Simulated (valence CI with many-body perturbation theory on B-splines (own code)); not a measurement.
# Ladder of approximations for Pa84+

Computed by configuration interaction combined with many-body perturbation theory (CI+MBPT): five valence electrons over a frozen Dirac-Fock core [He], radial functions for each j: 9 s, 9 p, 8 d, 6 f, 3 g, 1 h, with the one-electron correlation potential Σ1 (screened to all orders), the two-electron term Σ2, the three-electron term Σ3, Breit, model QED; selected single and double excitations, second order for the rest (own B-spline code, finite nucleus).

The last digits are not significant, and no measured levels were compared; by estimate large intervals hold to a few tenths of a per cent, small ones and those within an open d or f shell to about a per cent. Among the levels kept, up to 1300 cm⁻¹ of a level comes from second order outside the variational space, and about a tenth of that is noise between levels of different J, which matters for small intervals.

Each rung adds one term. CI alone is the Dirac-Coulomb CI over the frozen core; QED comes last and gives the full result, which names the levels. Energies are above (2s^2 2p1/2^2 2p3/2) J=3/2 on the same rung, in eV.

Levels are named by their leading jj configuration (3d3/2^4 stands for four electrons in 3d with j = 3/2), which in mixed levels can hold well under half, so a name can repeat and another be missing. Letters in brackets count levels of one name in rising energy.

```tsv
Level	CI alone	Σ1	Σ2	Σ3	Breit	QED	Full
(2s^2 2p1/2 2p3/2^2) J=3/2	3780	+0.4	0.0	-0.1	-47.1	+2.5	3736
(2s^2 2p1/2 2p3/2^2) J=5/2	3820	+0.4	+0.1	-0.1	-66.5	+2.5	3757
(2s^2 2p1/2 2p3/2^2) J=1/2	3872	+0.4	+0.2	-0.2	-41.6	+2.4	3833
(2s 2p1/2^2 2p3/2^2) J=5/2	4284	-0.1	-0.4	-0.2	-22.2	-35.6	4226
(2s 2p1/2^2 2p3/2^2) J=1/2	4408	-0.1	-0.4	-0.3	-1.5	-35.7	4370
(2s 2p1/2^2 2p3/2^2) J=3/2	4421	-0.1	-0.6	-0.4	-13.5	-35.7	4371
(2s^2 2p3/2^3) J=3/2	7669	+0.8	+0.2	-0.3	-92.0	+4.5	7583
(2s 2p1/2 2p3/2^3) J=3/2 [a]	8093	+0.3	-0.1	-0.3	-56.9	-33.3	8003
(2s 2p1/2 2p3/2^3) J=5/2	8158	+0.3	-0.2	-0.3	-78.2	-33.3	8046
(2s 2p1/2 2p3/2^3) J=1/2	8234	+0.3	-0.4	-0.4	-56.0	-33.4	8144
(2s 2p1/2 2p3/2^3) J=3/2 [b]	8249	+0.3	-0.4	-0.5	-66.7	-33.4	8148
(2p1/2^2 2p3/2^3) J=3/2	8784	-0.2	-1.0	-0.6	-22.9	-71.1	8689
(2s 2p3/2^4) J=1/2	12042	+0.8	-0.1	-0.4	-98.6	-31.0	11912
(2p1/2 2p3/2^4) J=1/2	12608	+0.3	-0.6	-0.6	-70.0	-69.3	12468
(2s^2 2p1/2^2 3s) J=1/2	13227	+0.2	+0.3	-0.2	-13.9	+5.4	13219
(2s^2 2p1/2^2 3p1/2) J=1/2	13377	+0.1	+0.2	-0.2	-2.5	-5.7	13368
(2s^2 2p1/2^2 3p3/2) J=3/2	14509	+0.2	+0.1	-0.2	-17.2	-4.8	14487
(2s^2 2p1/2^2 3d3/2) J=3/2	14625	+0.3	+0.1	-0.2	-17.4	-6.7	14601
(2s^2 2p1/2^2 3d5/2) J=5/2	14905	+0.3	+0.1	-0.2	-24.2	-6.1	14875
(2s^2 2p1/2 2p3/2 3s) J=3/2 [a]	17042	+0.7	+0.2	-0.3	-65.4	+7.8	16984
(2s^2 2p1/2 2p3/2 3s) J=1/2	17055	+0.7	+0.2	-0.3	-65.8	+7.9	16998
(2s^2 2p1/2 2p3/2 3s) J=5/2	17077	+0.7	+0.2	-0.3	-82.3	+7.9	17003
(2s^2 2p1/2 2p3/2 3s) J=3/2 [b]	17084	+0.7	+0.1	-0.3	-79.5	+7.9	17013
(2s^2 2p1/2 2p3/2 3p1/2) J=1/2	17187	+0.6	+0.2	-0.3	-54.1	-3.3	17130
(2s^2 2p1/2 2p3/2 3p1/2) J=3/2 [a]	17199	+0.6	+0.1	-0.3	-60.0	-3.3	17136
(2s^2 2p1/2 2p3/2 3p1/2) J=5/2	17224	+0.6	+0.2	-0.3	-74.2	-3.3	17147
(2s^2 2p1/2 2p3/2 3p1/2) J=3/2 [b]	17278	+0.6	0.0	-0.3	-61.4	-3.4	17213
(2s 2p1/2^2 2p3/2 3s) J=5/2	17491	+0.2	-0.1	-0.4	-37.9	-30.4	17422
(2s 2p1/2^2 2p3/2 3s) J=3/2 [a]	17528	+0.2	-0.2	-0.4	-35.2	-30.4	17462
(2s 2p1/2^2 2p3/2 3s) J=1/2	17613	+0.2	-0.3	-0.5	-29.8	-30.5	17552
(2s 2p1/2^2 2p3/2 3s) J=3/2 [b]	17626	+0.2	-0.4	-0.5	-29.1	-30.5	17566
```

The middle columns are the shifts that each term adds.

Question: How does the ionisation energy move along the ladder, and which term matters most?

Answer: CI alone 26001, + Σ1 26001, + Σ2 26002, + Σ3 26002, + Breit 25976, + QED 25970 eV. The largest step is Breit, -25 eV. NIST lists 25970 ± 200 eV (theoretical).

Timing: the run behind this took 2.8 min of wall time on one thread of Arm Neoverse V1. The host was shared with other jobs.
